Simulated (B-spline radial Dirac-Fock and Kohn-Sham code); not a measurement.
Method: multi-electron Dirac-Fock with separately optimised hole states, Breit and Lamb-shift corrections added in first order. Computed with a radial finite-basis atomic code. The model has no electron correlation.

**Question.** Identify the element and charge state from the binding energies below (tabulated ground configuration; the least bound level is included).

```tsv
level	binding energy (eV)
2p3/2	24474.9
3s	10003.7
3d3/2	7250.2
4p1/2	3897.9
4d3/2	3087.8
4d5/2	2999.7
4f	2585.7
```

**Answer.** Lr⁴⁸⁺: Z = 103 with 55 electrons, [Kr] 4d10 4f9.

**Question.** An atom or ion in its tabulated ground configuration has these computed binding energies (the last is its least bound level). Which is it?

| level | binding energy (eV) |
| --- | --- |
| L1 | 28945.9 |
| M4 | 5441.9 |
| N1 | 2570.1 |
| N7 | 1136.6 |
| O2 | 899.7 |
| O5 | 631.7 |
| P1 | 486.0 |

**Answer.** Md²²⁺: Z = 101 with 79 electrons, [Xe] 4f14 5d10 6s1.
